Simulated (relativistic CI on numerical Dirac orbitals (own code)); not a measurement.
Computed by Dirac-Coulomb-Breit CI, separate exchange-only KLI orbitals for each configuration, QED by a radiative potential, unscaled Slater integrals (own radial code, finite nucleus).

The strongest absorption lines from the ground level of an ion, among the configurations computed and to levels below about 47100 eV (vacuum wavelength in Å, gf): 0.2649 (0.02), 0.2689 (0.023), 0.2888 (0.044), 0.2984 (0.06), 0.3586 (0.12), 0.3968 (0.27), 1.0854 (0.59), 40.552 (0.0053).

Problem. Which ion is it?
A. Rg108+
B. Rg106+
C. No99+
D. Rg110+

Solution. A. Rg108+ has 3 electrons and the ground level 2s 2S_1/2; the strongest line goes to 2p 2P°_3/2. The pattern of lines fixes the number of electrons, and along that sequence the line energies rise steadily with the charge (about as its square where n changes within one kind of shell, about linearly where n is kept but much faster in heavy ions where fine structure, which grows about as Z⁴, sets the gap, and irregularly where shells cross), which fixes Z. Configurations outside the model, such as inner-shell arrays, can give stronger lines. At this charge energies of transitions that change n are usually good to better than 1 %, and those within a shell (Δn = 0) to a few per cent.

Cost: the run behind this took 0.59 s of wall time on one thread (processor not recorded).
